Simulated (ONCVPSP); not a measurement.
**Pseudopotential generation for indium (In): ONCV, PBEsol, fully relativistic.**

| Item | Value |
| --- | --- |
| Element | In (Z = 49) |
| Generator | ONCVPSP 4.0.1 |
| Type | optimised norm-conserving Vanderbilt (ONCV) |
| Functional | PBEsol |
| Relativity | fully relativistic |
| Frozen core | [Kr] 4d10 |
| Valence charge | 3 |
| Reference configuration | 5s2 (charge +1) |
| Partial waves | 5s: rc 2.00 bohr, ncon 4, nbas 9, qcut 4 1/bohr, 3 projectors, debl 3 Ha; p scattering state at 0.32 Ha: rc 1.80 bohr, ncon 5, nbas 8, qcut 5.1 1/bohr, 2 projectors, debl 2.2 Ha; d scattering state at 0.06 Ha: rc 1.75 bohr, ncon 4, nbas 9, qcut 5 1/bohr, 2 projectors, debl 1.4 Ha |
| Local potential | polynomial inside 1.75 bohr (lpopt 5, dvloc0 0 Ha) |
| Core correction | Teter function fitted to the true core (icmod 2), fcfact 0.6 |

Open shells are filled in proportion to 2j + 1.

Task: Does this generation succeed?

Result: No. ONCVPSP 4.0.1 stopped with "ERROR pspot: first pseudo wave function has node, program will stop": the optimised pseudo-wave of the first projector has a node, so the radial equation cannot be inverted for a potential. It happened in the s channel.

Run time: the ONCVPSP run behind this lasted 0.47 s of wall time on one thread (processor not recorded).
